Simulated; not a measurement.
`F[Si](Cl)(Cl)[O][GeH3]` + `C1=CN1` → `[GeH3][N]1C=C1` + `O[Si](F)(Cl)Cl` at 298.15 K and 1 bar (ligand exchange at a Ge–O bond).

Program: an electronic-structure code. Geometries: PBE0-D4/def2-TZVP. ΔE: electronic, gas phase. CCSD(T)/CBS adds triple-zeta CCSD(T) − MP2 to the extrapolated MP2 energy (def2 sets, frozen cores). For Ge outer-core shells are correlated without core-valence functions, which leaves a few kJ/mol of doubt a bond. Scalar relativity is left out up to krypton. Each species was taken in one conformer, which may not be the lowest.

```csv
species,CCSD(T)/CBS energy (Eh),H − E (kJ/mol),S (J/(mol·K))
`F[Si](Cl)(Cl)[O][GeH3]`,-3461.76595,119.1,424.2
`C1=CN1`,-132.46664,127.0,248.9
`[GeH3][N]1C=C1`,-2209.77329,165.2,321.8
`O[Si](F)(Cl)Cl`,-1384.43664,74.5,340.5
```

H − E and S are ideal-gas, rigid-rotor, harmonic terms from PBE0-D4/def2-TZVP, for one conformer and one mirror image of each species. 1 Eh = 2625.50 kJ/mol, R = 8.31446 J/(mol·K).

**Question.** By hand: ΔE, ΔH, ΔS and ΔG.

**Answer.** ΔE = (-2209.77329) + (-1384.43664) − (-3461.76595) − (-132.46664) = 0.02266 Eh = 59.5 kJ/mol. Δ(H − E) = 165.2 + 74.5 − 119.1 − 127.0 = -6.4, so ΔH = 53.1 kJ/mol. ΔS = 321.8 + 340.5 − 424.2 − 248.9 = -10.8 J/(mol·K). ΔG = 53.1 − 298.15 × (-10.8)/1000 = 56.3 kJ/mol.

**Question.** By hand: the equilibrium constant, and the temperature at which ΔG would vanish if ΔH and ΔS stayed fixed.

**Answer.** log₁₀ K = −ΔG/(RT ln 10) = -9.9. ΔH and −TΔS have one sign here, so there is no such temperature.

The number of gas molecules stays the same, so ΔS is small and ΔH decides. A doubt of 5 kJ/mol in ΔE shifts log₁₀ K by 0.9 here. Other conformers and mirror images would add mixing entropy, several J/(mol·K) or more a flexible species. Modes under 60 cm⁻¹, often nearly free rotors, make the harmonic entropy too high. These are equilibria of isolated gas molecules and say nothing of rates. Largest T1 diagnostic: 0.013 (customary marks: 0.02 for closed shells, 0.045 for open ones).

ΔS is within the doubt of such terms, so its sign, and with it that verdict, could turn.

Wall times of runs on species here (6 to 9 atoms): PBE0-D4/def2-TZVP relaxation (4 runs), 6 s to 4 min each on 2 to 3 threads, plus one NVIDIA H100 GPU for one of the runs; PBE0-D4/def2-TZVP vibrational analysis (4 runs), 23 s to 2.4 min each on 2 to 3 threads, plus one NVIDIA H100 GPU for one of the runs. The processor was Arm Neoverse V2 (where recorded). Some hosts and some GPUs were shared with other jobs. The program was a development build.
